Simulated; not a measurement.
All-electron atom: the uranium ion U81+ in [Ne] 3s1.

Method: non-relativistic Kohn-Sham, LDA (Slater exchange, Perdew-Wang correlation), spin-unpolarised, spherical densities, point nucleus; relativity is left out, which matters for an element this heavy; computed with a radial shooting solver on a logarithmic mesh with Libxc functionals.

Energy parts (Ry):
| part | energy |
|---|---|
| total | -33037.4921 |
| kinetic | 33034.9420 |
| electron-nucleus | -67794.1548 |
| Hartree | 2019.8023 |
| exchange-correlation | -298.0817 |

Orbitals (lengths in bohr, moments of r in powers of bohr; r(max) is where P^2 peaks):
orbital,occ.,eigenvalue (Ry),r(max)
1s,2,-7960.076,0.01092
2s,2,-1826.470,0.05861
2p,6,-1793.606,0.04529
3s,1,-781.4702,0.1506
3p,0,-769.7051,0.1400
4s,0,-431.3590,0.2882

The highest occupied level is 3s at -10632.4 eV. For comparison, the ionisation energy in NIST's Atomic Spectra Database is 12160 eV (theoretical). In exact Kohn-Sham theory the highest level is minus the ionisation energy; the functional's error, spin-orbit coupling or QED terms that a run lacks, the filling of open shells and the uncertainty of a tabulated value can all part the two. Virial ratio -V/T = 2.00008. Summed over all electrons, <r^2> = 0.06288 bohr^2, which gives a Langevin (diamagnetic) susceptibility term of -0.0498 x 10^-6 cm^3/mol.

Beside tabulated values, note that spin-unpolarised runs miss the spin-polarisation part of the exchange energy of open shells.

Timing: the calculation behind this needed 0.05 s on one thread (processor not recorded).
